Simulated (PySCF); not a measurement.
**Spinor energies of Cm⁵²⁺ (curium, charge +52)**

Start: [Kr] 4d8; 4d3/2 filled at m_j = -3/2, -1/2, +1/2, +3/2; 4d5/2 filled at m_j = -1/2, +1/2, +3/2, +5/2. Calculated with PySCF 2.14 in an even-tempered Gaussian basis (16 s from 8 bohr⁻², ratio 2.8; 14 p from 10 bohr⁻², ratio 2.8; 9 d from 10 bohr⁻², ratio 2.8; 3 f from 44 bohr⁻², ratio 3): generalised Hartree-Fock with the X2C-1e Hamiltonian and a Gaussian nucleus; one run each with spin-orbit coupling (SO) switched off, then screened by Boettger's factors.

| spinor shell | electrons | ε, spin-free (eV) | ε, screened SO (eV) | weight of nominal j (screened SO) | rms radius, screened SO (bohr) |
| --- | --- | --- | --- | --- | --- |
| 1s1/2 | 2 | -131719.7 | -131614.7 | 1.000 | 0.0143 |
| 2s1/2 | 2 | -27358.8 | -27324.6 | 1.000 | 0.0580 |
| 2p1/2 | 2 | -22933.4 | -26459.3 | 1.000 | 0.0484 |
| 2p3/2 | 4 | -22933.4 | -21719.7 | 1.000 | 0.0585 |
| 3s1/2 | 2 | -9001.6 | -8989.8 | 1.000 | 0.147 |
| 3p1/2 | 2 | -7760.4 | -8600.6 | 1.000 | 0.139 |
| 3p3/2 | 4 | -7760.4 | -7459.6 | 1.000 | 0.158 |
| 3d3/2 | 4 | -6737.0 | -6870.5 | 1.000 | 0.137 |
| 3d5/2 | 6 | -6737.0 | -6640.4 | 1.000 | 0.142 |
| 4s1/2 | 2 | -4009.5 | -4005.2 | 1.000 | 0.305 |
| 4p1/2 | 2 | -3557.6 | -3836.2 | 1.000 | 0.300 |
| 4d3/2 | 4 | -3161.3 | -3202.8 | 0.998 | 0.317 |
| 4d5/2 | 4 | -3161.3 | -3129.8 | 0.999 | 0.326 |

(1) Where does 4p3/2 lie, and what is the 4p spin-orbit splitting (screened SO)?

| quantity | spin-free | screened SO |
| --- | --- | --- |
| E (hartree) | -29250.18707 | -29366.73881 |
| M_J | 4 | 4 |
| ⟨J²⟩ | 20.000 | 20.001 |
| ⟨L²⟩ | 12.000 | 13.559 |
| ⟨S²⟩ | 2.000 | 1.967 |

Each row is a mean over spinors that exchange with the open shell spreads, by up to 27.879 eV (4p3/2).

Breit and QED terms are absent; they matter most for the inner s and p1/2 levels.

Densities and radii are taken from the X2C orbitals without a picture-change correction, which distorts them close to the nucleus.

Without spin-orbit coupling the j labels of p, d and f shells carry no meaning; the spin-free column gives the mean over the occupied spinors of each nl shell.

## Answers

(1) At -3455.5 eV, 380.72 eV above 4p1/2.

Timing: of two timed runs behind this, the shorter took 7.7 s of wall time and the longer 17 s, on one thread of Arm Neoverse V1. The hosts were shared with other jobs. Work shared with other runs, such as the integrals, isn't counted.
